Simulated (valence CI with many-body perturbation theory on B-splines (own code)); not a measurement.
Results of a calculation; reference values are marked as such.
**Sensitivity of CI+MBPT for Cf25+**

Level of theory: configuration interaction combined with many-body perturbation theory (CI+MBPT): five valence electrons over a frozen Dirac-Fock core [Xe] 4f14, radial functions for each j: 6 s, 6 p, 5 d, 5 f, 1 g, with the one-electron correlation potential Σ1, the two-electron term Σ2, the three-electron term Σ3, Breit, model QED; selected CI, second order for the rest, scaled by the run's own slope (own B-spline code, finite nucleus).

No measured spectrum was set against this ion. As an estimate, terms of the open shell hold to 2 to 4 % of their energy, and close levels can change places. Only levels of the ground parity were solved; by the run's estimate the other parity begins above the list, which can be wrong where configurations are misplaced.

The reference run has the lowest level (5d3/2^4 5d5/2) J=5/2 and an ionisation energy of 695.528 eV. Its largest variational space holds 10000 state functions.

Levels are named by their leading jj configuration (3d3/2^4 stands for four electrons in 3d with j = 3/2), which in mixed levels can hold well under half, so a name can repeat and another be missing. Letters in brackets count levels of one name in rising energy.

Changed runs:
A. box radius (bohr) 7.248 → 2.58
B. factor on the speed of light 1 → 10; QED terms on → off
C. natural orbitals for correlation on → off
D. highest l in the core sums 6 → 1 (bad on purpose)

Excitation energies of the reference run in cm⁻¹, and shifts in cm⁻¹:

```csv
Level,Reference,A,C,D
(5d3/2^3 5d5/2^2) J=5/2 [a],101510,-1.8,-316,-187
(5d3/2^3 5d5/2^2) J=7/2 [a],125471,-0.1,-105,+1429
(5d3/2^3 5d5/2^2) J=3/2 [a],128229,+1.2,+5.4,-1059
(5d3/2^3 5d5/2^2) J=11/2,131354,+1.5,-22,+3855
(5d3/2^3 5d5/2^2) J=9/2,139270,-0.1,+40,+2923
(5d3/2^3 5d5/2^2) J=5/2 [b],145244,+1.2,+78,+797
(5d3/2^3 5d5/2^2) J=1/2,151048,+2.0,+164,-825
(5d3/2^3 5d5/2^2) J=7/2 [b],154357,+1.5,+144,+1963
(5d3/2^3 5d5/2^2) J=3/2 [b],186121,+3.8,+513,-2973
(5d3/2^2 5d5/2^3) J=5/2 [a],225906,+0.2,-284,-1420
(5d3/2^2 5d5/2^3) J=7/2 [a],242717,+1.5,-243,+768
(5d3/2^2 5d5/2^3) J=11/2,246730,+1.9,-166,+3615
Ionisation energy (eV),695.528,+0.003,-0.054,-1.737
```

Run B ends with another lowest level, (5d3/2^2 5d5/2^3) J=5/2, and an ionisation energy of 709.971 eV.

Cost: 5 timed runs behind this took 69 s to 1.7 min of wall time each (median 93 s), on one thread of Arm Neoverse V1. The hosts were shared with other jobs.
